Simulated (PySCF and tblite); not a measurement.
Values are calculated unless marked as measured or tabulated.
System: C3H12P2SSi2, numbered as in [CH3:1][S:2][Si@@H:3]1[CH2:4][CH2:5][Si@@H:6]([PH2:7])[PH:8]1.

For the pyramidal inversion at P8: electronic barrier 18.60 kcal/mol, zero-point change -0.51 kcal/mol, thermal and entropy terms at 350 K a further 0.23 kcal/mol (symmetry numbers apart). The minimum is C1, the saddle C1. The path came from a restrained scan, a climbing-image band and a saddle search at GFN2-xTB; energies are PBE0/pcSseg-1 + D3(BJ)//GFN2-xTB, thermal terms GFN2-xTB. Rate constants are transition-state-theory values, counting equivalent paths, without tunnelling. Run with tblite and PySCF.

How many equivalent paths lead out of the minimum?

1: the symmetry number of the minimum is 1, that of the saddle displaced along its mode 1.

Work out the rate at 350 K.

ΔG‡ = 18.32 kcal/mol; k_B T/h = 7.3×10¹² s⁻¹; exp(−ΔG‡/RT) = 3.6×10⁻¹²; times 1 gives k = 26 s⁻¹. Wigner's tunnelling factor for the 536i cm⁻¹ mode would be 1.20.

Timing: the calculation behind this (20 atoms in its input) took 5.7 min (wall time) on one thread of Arm Neoverse N1, with a peak memory of 1.1 GiB. The host was shared with other jobs, which can slow a run.
